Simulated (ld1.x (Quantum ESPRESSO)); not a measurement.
# Pseudopotential generation for Tl: PAW, PBE, scalar-relativistic.

ld1.x (Quantum ESPRESSO) 7.5 input, shortened:

```
&input
   title='Tl', zed=81., rel=1, dft='PBE', iswitch=3,
   config='[Xe] 4f14 5d10 6s2 6p1'
 /
 &inputp
   pseudotype=3, lpaw=.true., tm=.true., lloc=-1, rcloc=2.10,
   nlcc=.true., new_core_ps=.true., rcore=1.35,
   which_augfun='PSQ', rmatch_augfun=1.65
 /
6
6S  1  0   2.00   0.00  1.60  1.90  0.0
6S  1  0   0.00  -0.30  1.60  1.90  0.0
6P  2  1   1.00   0.00  2.95  3.50  0.0
6P  2  1   0.00   2.50  2.95  3.50  0.0
5D  3  2  10.00   0.00  1.45  1.65  0.0
5D  3  2   0.00   1.60  1.45  1.65  0.0
 &test
   configts(1)='5d10 6s2 6p1'
 /
```

All-electron outer shells of the reference configuration (PBE, scalar-relativistic, ld1.x):

| shell | level (eV) | outermost node (bohr) | outermost maximum (bohr) |
| --- | --- | --- | --- |
| 4f | -114.03 | – | 0.36 |
| 5p | -76.10 | 0.50 | 0.91 |
| 5d | -15.49 | 0.53 | 1.11 |
| 6s | -9.55 | 1.04 | 2.08 |
| 6p | -2.37 | 1.23 | 2.91 |

Problem. Does the generator finish with these settings?

Solution. No. ld1.x (Quantum ESPRESSO) 7.5 stopped with "find_q: problem finding q": no Bessel wave vectors were found for the pseudised augmentation function at its matching radius.

The run behind this lasted 0.19 s of wall time on one thread (processor not recorded).
